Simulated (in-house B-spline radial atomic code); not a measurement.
Orbital energies and mean radii along the 78-electron series, configuration [Xe] 4f14 5d10. The effective charge is n√(-2ε), a non-relativistic measure. Computed with a radial B-spline atomic code at the basis-set limit: Dirac-Hartree-Fock, average of the configuration, finite nuclei.

| ion | Z | energy of 5p1/2 (Eh) | mean radius of 5p1/2 (bohr) | energy of 5p3/2 (Eh) | mean radius of 5p3/2 (bohr) | effective charge of 5p1/2 |
| --- | --- | --- | --- | --- | --- | --- |
| Au+ | 79 | -3.5018 | 1.0203 | -2.8731 | 1.1133 | 13.232 |
| Hg2+ | 80 | ? | ? | ? | ? | ? |
| Tl3+ | 81 | -5.054 | 0.95375 | -4.2866 | 1.0399 | 15.897 |
| Pb4+ | 82 | -5.9446 | 0.92276 | -5.0967 | 1.0059 | 17.24 |
| Bi5+ | 83 | -6.9022 | 0.89343 | -5.9664 | 0.9739 | 18.577 |
| Po6+ | 84 | ? | ? | ? | ? | ? |
| At7+ | 85 | ? | ? | ? | ? | ? |
| Rn8+ | 86 | -10.147 | 0.81488 | -8.9012 | 0.8892 | 22.524 |
| Fr9+ | 87 | -11.347 | 0.79152 | -9.9816 | 0.86429 | 23.819 |
| Ra10+ | 88 | -12.604 | 0.7694 | -11.111 | 0.84081 | 25.104 |
| Ac11+ | 89 | -13.92 | 0.74842 | -12.289 | 0.81866 | 26.381 |
| Th12+ | 90 | -15.292 | 0.72849 | -13.514 | 0.79771 | 27.651 |
| Pa13+ | 91 | -16.721 | 0.70954 | -14.786 | 0.77787 | 28.915 |

Problem. Fill in the row of Hg2+.

Solution. energy of 5p1/2 (Eh): -4.2363; mean radius of 5p1/2 (bohr): 0.98636; energy of 5p3/2 (Eh): -3.542; mean radius of 5p3/2 (bohr): 1.0758; effective charge of 5p1/2: 14.554.

Problem. Fill in the row of Po6+.

Solution. energy of 5p1/2 (Eh): -7.9231; mean radius of 5p1/2 (bohr): 0.86574; energy of 5p3/2 (Eh): -6.892; mean radius of 5p3/2 (bohr): 0.94387; effective charge of 5p1/2: 19.904.

Problem. Fill in the row of At7+.

Solution. energy of 5p1/2 (Eh): -9.0051; mean radius of 5p1/2 (bohr): 0.83959; energy of 5p3/2 (Eh): -7.8709; mean radius of 5p3/2 (bohr): 0.91568; effective charge of 5p1/2: 21.219.

Problem. How does the screening of 5p1/2 change?

Solution. Z less the effective charge goes from 65.77 at Z = 79 to 62.09 at Z = 91; as the effective charge is taken from the energy by the non-relativistic formula, relativistic binding enters this too.

Run times: 13 timed runs behind this took 1.1 to 2.4 s of wall time each (median 1.7 s), on one thread (processor not recorded).
